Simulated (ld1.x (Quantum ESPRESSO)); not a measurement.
**Scattering properties, ultrasoft potential for Lu**

```json
{
 "Element": "Lu",
 "Generator": "ld1.x (Quantum ESPRESSO) 7.5",
 "Type": "ultrasoft",
 "Functional": "LDA (PZ)",
 "Relativity": "scalar-relativistic",
 "Frozen core": "[Kr] 4d10",
 "Valence charge": "25",
 "Reference configuration": "4f14 5s2 5p6 5d1 6s0.5 6p0 (charge +1.5)",
 "Partial waves": "5s (bound): rcut 1.80, rcutus 2.20 bohr; 6s (bound): rcut 1.80, rcutus 2.20 bohr; 5p (bound): rcut 2.40, rcutus 2.50 bohr; 6p (bound, empty): rcut 2.40, rcutus 2.50 bohr; 5d (bound): rcut 1.85, rcutus 2.55 bohr; 5d channel at -0.5 Ry: rcut 1.85, rcutus 2.55 bohr; 4f (bound): rcut 0.70, rcutus 0.90 bohr; 4f channel at -1.15 Ry: rcut 0.70, rcutus 0.90 bohr",
 "Local potential": "all-electron potential smoothed inside 0.75 bohr (lloc = -1)",
 "Core correction": "Bessel-smoothed model core inside 0.55 bohr",
 "Augmentation charge": "PSQ, inside the norm-conserving radii"
}
```

The phase is arctan(r·u′/u) with u = r·R(r), unwrapped; energies in Ry, scanned from -7 to 5 Ry. A pole is an energy at which the radial function vanishes at the test radius. The pseudo phase is shifted by a multiple of π to meet the all-electron one at the reference energy, and phase errors are pseudo minus all-electron; the curves can meet again beyond the range given. Levels narrower than the energy grid can be missing from the lists of poles.

Problem. For each channel, where are the poles, and over which energies does the pseudopotential scatter like the atom?

Solution.

```
channel  radius (bohr)  reference energy (Ry)  poles, all-electron  poles, pseudo  unbroken range about the reference energy with phases within 0.05 rad  phase error 1 Ry above the reference energy (rad)
      s           2.73                  -1.00          -5.25, 1.71    -5.25, 1.91                                                              below 3.7                                             +0.008
      p           2.73                  -0.65          -2.99, 3.30          -2.98                                                           -3.2 to -0.2                                             +0.386
      d           2.73                  -0.86                -0.08    -0.08, 3.23                                                              below 1.8                                             -0.000
      f           2.73                  -1.51          -1.49, 3.14    -1.49, 3.13                                                        the whole range                                             -0.000
```

The ghost test of this file was not conclusive. Its overlap operator is not positive definite in a basis up to 400 Ry (lowest eigenvalue s -0.26, p -1.23), so the file is unfit for use: the generalised eigenproblem breaks down once the basis is large enough, and its test numbers describe a broken file.

Phases in the f channel:

```tsv
E (Ry)	all-electron	pseudo
-7.00	1.433	1.433
-6.74	1.430	1.430
-6.48	1.428	1.428
-6.22	1.425	1.425
-5.96	1.422	1.422
-5.70	1.418	1.418
-5.44	1.415	1.415
-5.18	1.411	1.411
-4.92	1.407	1.407
-4.66	1.402	1.402
-4.40	1.397	1.397
-4.14	1.392	1.392
-3.88	1.386	1.386
-3.62	1.380	1.380
-3.36	1.373	1.373
-3.10	1.365	1.365
-2.84	1.356	1.356
-2.58	1.345	1.345
-2.32	1.332	1.332
-2.06	1.315	1.315
-1.80	1.287	1.287
-1.54	0.916	0.916
-1.28	-1.828	-1.828
-1.02	-1.871	-1.871
-0.76	-1.907	-1.907
-0.50	-1.951	-1.951
-0.24	-2.008	-2.009
0.02	-2.091	-2.091
0.28	-2.219	-2.220
0.54	-2.441	-2.442
0.80	-2.849	-2.852
1.06	-3.461	-3.466
1.32	-3.970	-3.974
1.58	-4.257	-4.259
1.84	-4.417	-4.419
2.10	-4.517	-4.519
2.36	-4.586	-4.588
2.62	-4.637	-4.638
2.88	-4.678	-4.679
3.14	-4.712	-4.714
3.40	-4.743	-4.745
3.66	-4.772	-4.774
3.92	-4.802	-4.804
4.18	-4.833	-4.837
4.44	-4.869	-4.873
4.70	-4.913	-4.919
4.96	-4.970	-4.979
```

Cost: the run behind this took 3.7 s of wall time on one thread (processor not recorded).
